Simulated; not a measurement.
Two members of one family (Series BeX2), computed with an electronic-structure code in the gas phase. The two geometries come from different levels. Binding counts from free atoms in the multiplicity of their measured ground term, without zero-point energy. The structures are stationary points that may keep the symmetry of their start.

First: BeMe2 (singlet, charge 0, r2SCAN-D4/def2-TZVP geometry).

```xyz
9

Be   -0.001   -0.001   -0.007
C     1.270    1.065   -0.279
H     1.013    1.844   -1.006
H     2.162    0.559   -0.665
H     1.576    1.582    0.638
C    -1.271   -1.065    0.277
H    -2.129   -0.570    0.742
H    -0.982   -1.883    0.945
H    -1.639   -1.531   -0.644
```

| level | HOMO (eV) | LUMO (eV) | gap (eV) | binding per atom (eV) |
| --- | --- | --- | --- | --- |
| PBE-D4/def2-SVP | -6.66 | -0.29 | 6.36 | 3.74 |
| revPBE-D4/def2-TZVP | -6.64 | -0.48 | 6.17 | 3.65 |
| PBE0-D4/def2-SVP | -8.07 | 0.50 | 8.58 | 3.72 |
| PBE0-D4/def2-TZVP | -8.05 | 0.09 | 8.14 | 3.70 |
| PBE0-D4/def2-TZVPD | -8.07 | 0.00 | 8.07 | 3.70 |

Second: Be(SMe)2 (singlet, charge 0, PBE-D4/def2-SVP geometry).

```
atom    x (Å)    y (Å)    z (Å)
 Be1  -0.5133   0.4370   0.7891
  S2   0.6506  -0.4182   2.0299
  C3   2.3096  -0.0829   1.2816
  H4   2.3429  -0.3554   0.2103
  H5   3.0379  -0.7105   1.8285
  H6   2.5915   0.9799   1.4080
  S7  -1.6851   1.2987  -0.4415
  C8  -2.1085  -0.0887  -1.5904
  H9  -1.2063  -0.6132  -1.9571
 H10  -2.6295   0.3637  -2.4553
 H11  -2.7898  -0.8103  -1.1032
```

Task: What does the change do? Estimate second minus first.

Result: 
```tsv
level	Δ HOMO (eV)	Δ LUMO (eV)	Δ gap (eV)	Δ binding per atom (eV)
PBE-D4/def2-SVP	0.81	-1.12	-1.93	-0.01
revPBE-D4/def2-TZVP	0.81	-0.95	-1.76	-0.01
PBE0-D4/def2-SVP	1.02	-1.12	-2.14	-0.04
PBE0-D4/def2-TZVP	1.00	-0.78	-1.78	-0.03
PBE0-D4/def2-TZVPD	0.97	-0.83	-1.80	-0.03
```

Time and hardware: 18 timed runs behind this (inputs of 9 to 11 atoms) took 0.35 to 30 s of wall time each (median 2.5 s), on 2 to 4 threads of Arm Neoverse V2. Among them: PBE-D4/def2-SVP single point (2 runs, 9 to 11 atoms), 0.35 to 1.3 s each on 2 to 4 threads; PBE-D4/def2-SVP relaxation (11 atoms), 29 s on 2 threads. Launch command of the longest: `dft run in.yaml --threads 2 --pin off --events-out ev --progress --plain --max-ram 4352MiB`. The times give a sense of scale, and aren't a controlled comparison. The hosts were shared with other jobs. The program was a development build.
